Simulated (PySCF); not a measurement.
A species of formula C7H15NSi has this rotational fingerprint, computed with PBE0/pcSseg-1 in PySCF (dipole) on a GFN2-xTB geometry, gas phase:

```
Rotational constants : A = 1675, B = 1064, C = 888.3 MHz
Dipole components    : |μa| = 2.17 D, |μb| = 2.17 D, |μc| = 1.98 D
Inertial defect      : -207.60 u·Å²
κ                    : -0.55
```

Task: Which candidate fits, each taken in the one conformer that was computed?
A. `[CH2:1]=[CH:2][CH2:3][C@H:4]1[CH2:5][CH2:6][N:7]([SiH3:8])[CH2:9]1` with C1–C2–C3–C4 -117°, C2–C3–C4–C5 -64°, C3–C4–C5–C6 111°, C4–C5–C6–N7 -15°, C5–C6–N7–Si8 -161°, C6–N7–C9–C4 -42°
B. `[CH3:1][Si@@H:2]([CH2:3][C:4]#[N:5])[C:6]([CH3:7])([CH3:8])[CH3:9]` with C1–Si2–C3–C4 69°
C. `[CH:1]#[C:2][C@@:3]([CH3:4])([CH2:5][CH2:6][CH3:7])[NH:8][SiH3:9]` with C2–C3–C5–C6 64°, C3–C5–C6–C7 -178°, C2–C3–N8–Si9 167°
D. `[CH2:1]=[CH:2]/[C:3]([CH3:4])=[N:5]\[C@@H:6]([SiH3:7])[CH2:8][CH3:9]` with C1–C2–C3–C4 5°, C3–N5–C6–Si7 90°, N5–C6–C8–C9 67°
E. `[NH2:1][Si:2]1([CH2:3][CH:4]2[CH2:5][CH2:6]2)[CH2:7][CH2:8][CH2:9]1` with H–N1–Si2–C3 40° and -179°, N1–Si2–C3–C4 -58°, Si2–C3–C4–C5 156°

Result: B. It is C[Si@@H](CC#N)C(C)(C)C, an asymmetric top, point group C1. The candidates at the same level (rigid rotor, commonest isotopes):

```csv
SMILES,A (MHz),B (MHz),C (MHz),μa (D),μb (D),μc (D),Δ (u·Å²),point group,rotor
C=CC[C@H]1CCN([SiH3])C1,1715,1238,873.1,0.63,1.04,0.15,-124.00,C1,asymmetric top
C#C[C@@](C)(CCC)N[SiH3],1378,1050,741.8,0.80,0.09,0.02,-166.78,C1,asymmetric top
N[Si]1(CC2CC2)CCC1,3022,735.4,686.9,0.66,0.47,0.76,-118.72,C1,near-prolate asymmetric top
C[Si@@H](CC#N)C(C)(C)C,1675,1064,888.3,2.17,2.17,1.98,-207.60,C1,asymmetric top
C=C/C(C)=N\[C@@H]([SiH3])CC,1636,863.3,693.3,1.12,0.27,1.10,-165.48,C1,asymmetric top
```

`C#C[C@@](C)(CCC)N[SiH3]` has A 18 % too low; `C=C/C(C)=N\[C@@H]([SiH3])CC` has C 22 % too low; `C=CC[C@H]1CCN([SiH3])C1` has B 16 % too high; `N[Si]1(CC2CC2)CCC1` has A 80 % too high. No structure here is proved a minimum.

Time and hardware: 5 timed runs behind this (PBE0/pcSseg-1 NMR shielding; inputs of 24 atoms) took 91 s to 3.1 min of wall time each (median 1.9 min), on one thread of Arm Neoverse N1 or Intel Xeon at 2.5 GHz. The hosts were shared with other jobs, which can slow a run.
